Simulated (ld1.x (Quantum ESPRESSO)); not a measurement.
# Logarithmic derivatives: Bk (Z = 97), PAW

ld1.x (Quantum ESPRESSO) 7.5 input, shortened:

```
&input
   title='Bk', zed=97., rel=2, dft='PZ', iswitch=3,
   config='[Rn] 5f9 6d0 7s2 7p0', rel_dist='average'
 /
 &inputp
   pseudotype=3, lpaw=.true., tm=.true., lloc=-2, rcloc=2.10,
   nlcc=.true., new_core_ps=.true., rcore=0.95,
   which_augfun='BESSEL', rmatch_augfun=0.75
 /
8
6S  1  0   2.00   0.00  1.90  2.10  0.0
7S  2  0   2.00   0.00  1.90  2.10  0.0
6P  2  1   6.00   0.00  2.55  2.85  0.0
7P  3  1   0.00   0.00  2.55  2.85  0.0
6D  3  2   0.00   0.00  2.95  3.90  0.0
6D  3  2   0.00   1.90  2.95  3.90  0.0
5F  4  3   9.00   0.00  0.90  1.15  0.0
5F  4  3   0.00   0.65  0.90  1.15  0.0
 &test
   configts(1)='5f9 6s2 6p6 6d0 7s2 7p0'
 /
```

Open shells are filled in proportion to 2j + 1 (rel_dist='average').

The phase is arctan(r·u′/u) with u = r·R(r), unwrapped; energies in Ry, scanned from -6 to 5 Ry. A pole is an energy at which the radial function vanishes at the test radius. The pseudo phase is shifted by a multiple of π to meet the all-electron one at the reference energy, and phase errors are pseudo minus all-electron; the curves can meet again beyond the range given. Levels narrower than the energy grid can be missing from the lists of poles.

For each channel, where are the poles, and over which energies does the pseudopotential scatter like the atom?

| channel | radius (bohr) | reference energy (Ry) | poles, all-electron | poles, pseudo | unbroken range about the reference energy with phases within 0.05 rad | phase error 1 Ry above the reference energy (rad) |
| --- | --- | --- | --- | --- | --- | --- |
| s | 4.24 | -0.31 | 0.24, 3.54 | 0.24, 3.42 | below 1.5 | -0.001 |
| p1/2 | 4.24 | -0.10 | 0.81, 4.29 | 0.73, 2.61 | below 1.0 | -0.034 |
| p3/2 | 4.24 | -0.06 | -1.54, 1.24, 4.99 | -1.54, 1.26 | below 2.3 | +0.003 |
| d3/2 | 4.24 | -0.10 | 0.14, 2.53 | 0.13, 2.52 | below 3.6 | -0.018 |
| d5/2 | 4.24 | -0.07 | 0.21, 2.65 | 0.21, 2.63 | below 3.6 | -0.014 |
| f5/2 | 4.24 | -0.33 | -0.32, 1.80, 4.83 | -0.32, 1.80, 4.84 | the whole range | +0.000 |
| f7/2 | 4.24 | -0.22 | -0.20, 1.83, 4.88 | -0.20, 1.83, 4.89 | the whole range | +0.000 |

The ghost test of this file was not conclusive.

Phases in the d3/2 channel:

| E (Ry) | all-electron | pseudo |
| --- | --- | --- |
| -6.00 | 1.474 | 1.474 |
| -5.74 | 1.472 | 1.472 |
| -5.48 | 1.470 | 1.469 |
| -5.22 | 1.467 | 1.467 |
| -4.96 | 1.464 | 1.464 |
| -4.70 | 1.461 | 1.461 |
| -4.44 | 1.458 | 1.458 |
| -4.18 | 1.455 | 1.454 |
| -3.92 | 1.451 | 1.451 |
| -3.66 | 1.446 | 1.446 |
| -3.40 | 1.442 | 1.442 |
| -3.14 | 1.436 | 1.436 |
| -2.88 | 1.430 | 1.430 |
| -2.62 | 1.423 | 1.423 |
| -2.36 | 1.415 | 1.415 |
| -2.10 | 1.405 | 1.405 |
| -1.84 | 1.393 | 1.393 |
| -1.58 | 1.378 | 1.378 |
| -1.32 | 1.358 | 1.357 |
| -1.06 | 1.330 | 1.329 |
| -0.80 | 1.284 | 1.283 |
| -0.54 | 1.192 | 1.190 |
| -0.28 | 0.826 | 0.824 |
| -0.02 | -1.286 | -1.287 |
| 0.24 | -1.658 | -1.660 |
| 0.50 | -1.809 | -1.814 |
| 0.76 | -2.010 | -2.020 |
| 1.02 | -2.598 | -2.631 |
| 1.28 | -3.935 | -3.951 |
| 1.54 | -4.398 | -4.400 |
| 1.80 | -4.551 | -4.551 |
| 2.06 | -4.630 | -4.630 |
| 2.32 | -4.680 | -4.681 |
| 2.58 | -4.719 | -4.721 |
| 2.84 | -4.754 | -4.759 |
| 3.10 | -4.790 | -4.799 |
| 3.36 | -4.832 | -4.853 |
| 3.62 | -4.893 | -4.944 |
| 3.88 | -5.004 | -5.181 |
| 4.14 | -5.312 | -6.418 |
| 4.40 | -6.612 | -7.450 |
| 4.66 | -7.434 | -7.653 |
| 4.92 | -7.630 | -7.733 |

Time and hardware: the run behind this took 4 s (wall time) on one thread (processor not recorded).
